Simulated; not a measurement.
`B[SiH](C)[SiH3]` + `N[AsH2]` → `C[SiH]([SiH3])BN` + `[AsH3]`  (redistribution)

Isolated molecules relaxed with PBE0-D4/def2-TZVP; ΔE leaves out vibrations. CBS: MP2 limit from def2 TZ/QZ plus the TZ coupled-cluster correction, frozen cores. Functionals use def2-TZVPP. For As outer-core shells are correlated without core-valence functions, which leaves a few kJ/mol of doubt a bond. Scalar relativity is left out up to krypton. One conformer a species, not always the lowest.

CCSD(T)/CBS gives -1.98 eV.

(1) Another level gave -2.03 eV. Which?
A. PBE/def2-TZVPP
B. HF/def2-TZVPP
C. CCSD(T)/def2-TZVPP
D. SCS-MP2/def2-TZVPP

Largest T1 diagnostic among the species: 0.013.

Answers

(1) A. PBE -2.03, CCSD(T)/def2-TZVPP -1.98, HF/def2-TZVPP -1.85, SCS-MP2/def2-TZVPP -1.93 eV.

In def2-TZVPP, CCSD(T) changes the Hartree–Fock value by −0.13 eV (the triples alone add −0.02 eV) and MP2 changes it by −0.14 eV.

CCSD(T)/CBS has its own doubt, a few kJ/mol and more with outer-core shells, so smaller differences from it don't rank the levels.

Wall times of runs on species here (4 to 15 atoms): PBE0-D4/def2-TZVPP single point (4 runs), 0.35 to 4 s each; CCSD(T)/def2-TZVPP single point (4 runs), 0.95 s to 16 min each. They ran on 2 to 4 threads of various Arm Neoverse and Intel Xeon processors (where recorded). Some hosts were shared, and the program was a development build.
